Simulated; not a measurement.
The protactinium ion Pa+, configuration [Rn] 5f2 7s2.

Method: scalar-relativistic Kohn-Sham, OLYP, spin-polarised, spherical densities, finite nucleus; open shells are filled with parallel spins first (spin-orbit coupling, left out, can overturn this in heavy ions); Fermi nuclear charge, rms radius 5.6995 fm; computed with a radial shooting solver on a logarithmic mesh with Libxc functionals.

Energy parts (eV):
total: -740130.11
kinetic: 865419.08
electron-nucleus: -1868393.78
Hartree: 275673.45
exchange-correlation: -12828.87

Orbitals (lengths in bohr, moments of r in powers of bohr; r(max) is where P^2 peaks; r(90%) holds 90 % of the orbital's charge):
orbital  occ.  eigenvalue (eV)   <1/r>  r(90%)    r(max)      <r^2>
1s up       1        -112884.5   120.2  0.0257  0.008291  0.0002702
1s down     1        -112884.5   120.2  0.0257  0.008291  0.0002702
2s up       1        -21036.70   28.33  0.0910   0.04914   0.004041
2s down     1        -21036.69   28.33  0.0910   0.04914   0.004041
2p up       3        -17558.05   23.82  0.0885   0.04185   0.003591
2p down     3        -17558.04   23.82  0.0885   0.04185   0.003591
3s up       1        -5298.676   10.46   0.221    0.1390    0.02587
3s down     1        -5298.513   10.46   0.221    0.1390    0.02587
3p up       3        -4329.549   9.182   0.231    0.1414    0.02762
3p down     3        -4329.379   9.183   0.231    0.1414    0.02762
3d up       5        -3472.164   8.533   0.217    0.1155    0.02297
3d down     5        -3472.033   8.533   0.217    0.1155    0.02297
4s up       1        -1345.816   4.561   0.466    0.3096     0.1198
4s down     1        -1345.701   4.561   0.466    0.3096     0.1198
4p up       3        -1028.762   4.025   0.506    0.3303     0.1394
4p down     3        -1028.663   4.024   0.506    0.3304     0.1394
4d up       5        -704.1279   3.636   0.539    0.3335     0.1524
4d down     5        -704.0219   3.636   0.539    0.3335     0.1524
4f up       7        -358.0010   3.291   0.562    0.2903     0.1534
4f down     7        -357.8376   3.291   0.561    0.2903     0.1534
5s up       1        -302.3521   2.045   0.963    0.6461     0.5198
5s down     1        -301.8101   2.048   0.962    0.6458     0.5188
5p up       3        -205.0231   1.766    1.09    0.7177     0.6615
5p down     3        -204.2725   1.769    1.09    0.7171     0.6596
5d up       5        -101.2662   1.458    1.32    0.8149     0.9328
5d down     5        -100.2403   1.462    1.32    0.8135     0.9291
5f up       2         -10.1484  0.8821    2.46     1.107      2.842
5f down     0          -8.9988  0.8717    2.54     1.104      2.999
6s up       1         -53.5964  0.8750    2.13     1.382      2.518
6s down     1         -52.3187  0.8714    2.14     1.384      2.537
6p up       3         -30.0456  0.7031    2.63     1.644      3.777
6p down     3         -29.0422  0.6968    2.66     1.651      3.839
7s up       1          -9.4414  0.3342    5.43     3.346      15.91
7s down     1          -9.2654  0.3287    5.50     3.402      16.35

The highest occupied level is 7s down at -9.265 eV. Summed over all electrons, <r^2> = 85.38 bohr^2, which gives a Langevin (diamagnetic) susceptibility term of -67.6 x 10^-6 cm^3/mol. The spin density at the nucleus is 4.14 e/bohr^3 (1s 0.04, 2s -0.46, 3s -3.51, 4s 3.22, 5s -16.12, 6s 12.93, 7s 8.05). The electron density at the nucleus is 6.302e+06 e/bohr^3 (large components only). The density falls to 0.001 e/bohr^3 at r = 5.02 bohr.

Run time: the run behind this took 0.26 s of wall time on one thread (processor not recorded).
